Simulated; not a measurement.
Bonds to the group Y in football cage [(HSn)11(YSn)O14(OH)6]2+, five-coordinate site. Gas-phase values, no solvent. Each species was relaxed from one start; no search for lower structures was made at this level. In the def2 sets, heavy atoms carry core potentials. Strings in code marks are SMILES.

These are B3LYP-D3(BJ)/def2-SVP // PBE-D3(BJ)/def2-SVP values and carry that method's errors. All candidates: charge +2, multiplicity 1. B3LYP has the VWN-RPA correlation part, as in Gaussian.

* **LUMO**: -7.60 eV
* **HOMO–LUMO gap**: 5.03 eV
* **vertical electron affinity (Delta-SCF)**: 6.49 eV

Task: Say which member has these values.
(A) football cage [(HSn)11(n-butylSn)O14(OH)6]2+, five-coordinate site
(B) football cage [(HSn)11(allylSn)O14(OH)6]2+, five-coordinate site
(C) football cage [(HSn)11(methylSn)O14(OH)6]2+, five-coordinate site
(D) football cage [(HSn)11(tert-butylSn)O14(OH)6]2+, five-coordinate site

Result: A, football cage [(HSn)11(n-butylSn)O14(OH)6]2+, five-coordinate site. The others give football cage [(HSn)11(allylSn)O14(OH)6]2+, five-coordinate site: -7.64 eV, 3.95 eV, 6.54 eV; football cage [(HSn)11(tert-butylSn)O14(OH)6]2+, five-coordinate site: -7.57 eV, 4.72 eV, 6.48 eV; football cage [(HSn)11(methylSn)O14(OH)6]2+, five-coordinate site: -7.67 eV, 5.49 eV, 6.55 eV
